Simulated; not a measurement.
All-electron atom: Rf+ in [Rn] 5f14 6d1 7s1.75 7d0.25 (fractional occupations, a model configuration). All-electron calculation, scalar-relativistic Kohn-Sham, PBE, spin-unpolarised, spherical densities, finite nucleus; Fermi nuclear charge, rms radius 5.95 fm (estimated from 0.836 A^(1/3) + 0.57 fm). Program: a radial shooting solver on a logarithmic mesh with Libxc functionals.

Radial electron density D(r) = 4 pi r^2 rho(r):

```
   r/bohr * D(r) (the largest magnitude, 212, reaches the edge; | marks zero)
 0.002288 |                        *
 0.002728 |                            *
 0.003227 |                               *
 0.003848 |                                   *
 0.004588 |                                     *
 0.005428 |                                       *
 0.006472 |                                        *
 0.007656 |                                       *
 0.009129 |                                      *
  0.01089 |                                    *
  0.01288 |                                  *
  0.01536 |                                  *
  0.01816 |                                     *
  0.02166 |                                          *
  0.02583 |                                                *
  0.03055 |                                                     *
  0.03643 |                                                      *
   0.0431 |                                                   *
  0.05139 |                                              *
  0.06079 |                                           *
  0.07249 |                                             *
  0.08644 |                                                   *
   0.1023 |                                                     *
   0.1219 |                                                *
   0.1442 |                                       *
    0.172 |                                   *
   0.2051 |                                      *
   0.2426 |                                        *
   0.2893 |                                   *
   0.3422 |                        *
   0.4081 |                *
   0.4827 |              *
   0.5756 |              *
   0.6864 |             *
    0.812 |         *
   0.9682 |      *
    1.145 |    *
    1.366 |   *
    1.629 | *
    1.927 |*
    2.297 |*
    2.718 *
     3.24 *
    3.864 *
    4.571 *
    5.451 *
    6.448 *
    7.689 *
    9.095 *
    10.85 *
    12.93 *
     15.3 *
    18.24 *
```

D(r) has 5 maxima, at r = 0.00652, 0.0350, 0.101, 0.241, 0.553 bohr, and minima at 0.0141, 0.0623, 0.173, 0.475 bohr, inside which lie 1.80, 10.66, 30.29, 63.08 electrons.

Run time: the run behind this took 0.2 s (wall time) on one thread (processor not recorded).
